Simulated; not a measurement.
In8P7F3. The state is a singlet with charge 0. Geometry PBE-D4/def2-SVP, basis def2-TZVP.

```csv
atom,x (Å),y (Å),z (Å)
P1,0.602,-2.331,0.728
P2,-1.263,0.379,2.247
P3,-2.285,-1.012,-1.180
P4,-0.794,-0.637,0.354
P5,1.307,0.597,-3.153
P6,-2.022,3.051,-0.927
P7,2.164,2.498,1.161
In8,-2.097,-3.775,-0.227
In9,-1.343,-2.337,3.326
In10,1.371,-1.432,-1.596
In11,-3.520,1.024,0.446
In12,-0.973,1.095,-2.124
In13,1.732,-0.017,1.801
In14,2.689,1.693,-1.226
In15,-0.326,2.480,0.801
F16,-2.759,-3.010,1.768
F17,2.978,-0.403,-0.361
F18,4.539,2.136,-1.835
```

| run | HOMO (eV) | LUMO (eV) |
| --- | --- | --- |
| A | -5.24 | -4.07 |
| B | -5.31 | -3.85 |
| C | -4.88 | -4.15 |
| D | -5.42 | -3.75 |
| E | -5.04 | -4.23 |
| F | -4.79 | -4.06 |

In the def2 sets In takes a core potential; there is no spin–orbit coupling. B3LYP takes the VWN-RPA correlation. Single mean-field runs in def2-TZVP are fitted with def2-universal-jkfit.

Question: The runs used B3LYP, PBE, PBE0, r2SCAN, r2SCANh, revPBE. Estimate which is which.

Answer: A r2SCANh (10 % exact exchange); B B3LYP (20 % exact exchange); C PBE (0 % exact exchange); D PBE0 (25 % exact exchange); E r2SCAN (0 % exact exchange); F revPBE (0 % exact exchange). Exact exchange lowers occupied and raises empty levels; among semilocal functionals meta-GGAs tend to open the gap a little, and such runs are hard to tell apart. The gap grows from 0.73 eV (revPBE) to 1.67 eV (PBE0). The restricted singlet is unstable towards broken spin symmetry in Hartree–Fock (as tested in another run); at r2SCANh-D4/def2-TZVP, B3LYP-D4/def2-TZVP, PBE-D4/def2-TZVP, PBE0-D4/def2-TZVP and others this wasn't settled.

Time and hardware: 6 timed runs behind this (inputs of 18 atoms) took 7.5 to 16 s of wall time each (median 12 s), on one NVIDIA H100 GPU, with 2 threads of AMD EPYC 7R13. For example: B3LYP-D4/def2-TZVP single point, 10 s; PBE-D4/def2-TZVP single point, 10 s; PBE0-D4/def2-TZVP single point, 13 s; r2SCANh-D4/def2-TZVP single point, 15 s. The times give a sense of scale, and aren't a controlled comparison. The hosts and some GPUs were shared, so the times are rough. The program was a development build.
